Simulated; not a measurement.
Correlation energies from several functionals, in hartree. Species: Sb40+ [Ne] 3s1; Hg [Hg]; Re [Xe] 4f14 5d5 6s2; Ge2+ [Ar] 3d10 4s2. Method: non-relativistic Kohn-Sham, PBE, spin-polarised, spherical densities, point nucleus; computed with a radial shooting solver on a logarithmic mesh with Libxc functionals. Every spin shell is full or empty, so the densities are truly spherical. Functionals are evaluated on that one density, not self-consistently.

| functional | Sb40+ | Hg | Re | Ge2+ |
|---|---|---|---|---|
| PW92 | -1.3766 | -8.3220 | -7.6678 | -2.7678 |
| VWN5 | -1.3810 | -8.3557 | -7.7000 | -2.7808 |
| PZ | -1.3801 | -8.3288 | -7.6677 | -2.7642 |
| Wigner | -0.57476 | -4.3261 | -3.9486 | -1.6037 |
| PBEsol | -0.55535 | -5.4878 | -5.0207 | -1.6685 |
| LYP | -0.55455 | -4.3443 | -3.9926 | -1.4786 |
| PW91 | -0.56940 | -5.2576 | -4.8066 | -1.5838 |
| AM05 | -1.2475 | -7.8407 | -7.2157 | -2.5521 |
| TPSS | -0.46294 | -4.9011 | -4.4725 | -1.4598 |

Run times: 4 timed runs behind this took 0.1 to 0.32 s of wall time each, on one thread (processor not recorded).
